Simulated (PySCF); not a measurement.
A PySCF script (with the pyscf-properties extension) for the NMR shieldings of `C1C(PCC=C)=CCC1`, C₈H₁₃P, on a GFN2-xTB geometry:

```python
import basis_set_exchange as bse
import numpy as np
from pyscf import gto, dft
from pyscf.prop import nmr

atoms = """
C     4.100628   -0.119315   -0.796766
C     3.132636    0.772983   -0.904186
C     1.683346    0.438869   -0.931368
P     0.843576    1.092693    0.619825
C    -0.736250    0.223358    0.423756
C    -1.282129   -0.664393    1.248629
C    -2.643690   -1.094939    0.793069
C    -3.002541   -0.055389   -0.281540
C    -1.658566    0.540640   -0.726027
H     3.893675   -1.175796   -0.736734
H     5.138188    0.166459   -0.771512
H     3.365673    1.828673   -0.957573
H     1.523300   -0.639423   -1.007925
H     1.196867    0.937531   -1.776226
H     1.404836    0.145215    1.486258
H    -0.827638   -1.065166    2.138887
H    -2.595052   -2.104768    0.374187
H    -3.365178   -1.112486    1.610854
H    -3.554034   -0.491707   -1.112369
H    -3.619285    0.727011    0.161964
H    -1.716254    1.612750   -0.919919
H    -1.292520    0.056585   -1.636371
"""
names = dict.fromkeys(["C", "P", "H"], "pcSseg-1")
basis = {el: gto.basis.parse(bse.get_basis(n, elements=[el], fmt="nwchem")) for el, n in names.items()}
mol = gto.M(atom=atoms, basis=basis, charge=0, verbose=0)
mf = dft.RKS(mol, xc="PBE0")
mf.grids.level = 2
mf.grids.alignment = dft.numint.BLKSIZE   # the property module wants whole blocks of grid points
mf.conv_tol = 1e-9
mf.kernel()

calc = nmr.RKS(mf)   # GIAO
C = mf.mo_coeff
Co = C[:, mf.mo_occ > 0]
resp = mf.gen_response(singlet=True, hermi=2)
def vind(x):   # induced exchange potential for any number of trial vectors
    d = np.einsum("pi,xij,qj->xpq", C, 2 * x.reshape(-1, C.shape[1], Co.shape[1]), Co, optimize=True)
    return np.einsum("xpq,pi,qj->xij", resp(d - d.transpose(0, 2, 1)), C, Co, optimize=True).ravel()
mo1, _ = nmr.rhf.solve_mo1(calc, with_cphf=vind)
sigma = calc.kernel(mo1)
for i, s in enumerate(sigma):   # ppm
    w = np.linalg.eigvalsh((s + s.T) / 2)
    print("%2d %-2s iso %8.1f  s11 %8.1f  s22 %8.1f  s33 %8.1f" % (i, mol.atom_pure_symbol(i), w.mean(), *w))
```

Task: What are the results?

Result: 
```
 0 C  iso     65.1  s11    -47.4  s22     85.9  s33    156.7
 1 C  iso     42.7  s11    -79.5  s22     48.7  s33    158.7
 2 C  iso    150.0  s11    127.5  s22    149.3  s33    173.1
 3 P  iso    398.8  s11    342.7  s22    397.2  s33    456.5
 4 C  iso     38.2  s11    -69.2  s22     43.4  s33    140.4
 5 C  iso     45.7  s11    -56.3  s22     67.0  s33    126.4
 6 C  iso    148.5  s11    123.6  s22    151.9  s33    170.1
 7 C  iso    158.8  s11    128.9  s22    171.9  s33    175.4
 8 C  iso    147.5  s11    123.4  s22    148.0  s33    171.1
 9 H  iso     26.3  s11     22.7  s22     25.4  s33     30.7
10 H  iso     26.4  s11     23.4  s22     25.3  s33     30.6
11 H  iso     25.4  s11     23.0  s22     24.6  s33     28.7
12 H  iso     29.0  s11     24.8  s22     29.4  s33     32.9
13 H  iso     29.1  s11     24.4  s22     30.0  s33     33.0
14 H  iso     27.7  s11     23.6  s22     27.9  s33     31.7
15 H  iso     25.6  s11     23.2  s22     25.0  s33     28.5
16 H  iso     29.1  s11     25.1  s22     26.9  s33     35.2
17 H  iso     29.3  s11     24.8  s22     27.1  s33     35.9
18 H  iso     29.7  s11     25.1  s22     27.6  s33     36.3
19 H  iso     29.8  s11     24.3  s22     28.3  s33     36.7
20 H  iso     29.4  s11     24.5  s22     29.5  s33     34.3
21 H  iso     29.3  s11     24.0  s22     30.0  s33     33.8
```

These numbers come from an equivalent density-fitted implementation of the same equations, which agrees with the script to about 0.01 ppm for H and up to a few tenths of a ppm for heavy atoms, so last digits may differ.

Size and cost of the density-fitted run: 225 basis functions, 45 s wall time on 1 thread of an Arm Neoverse V1, shared host; peak memory 0.95 GiB.
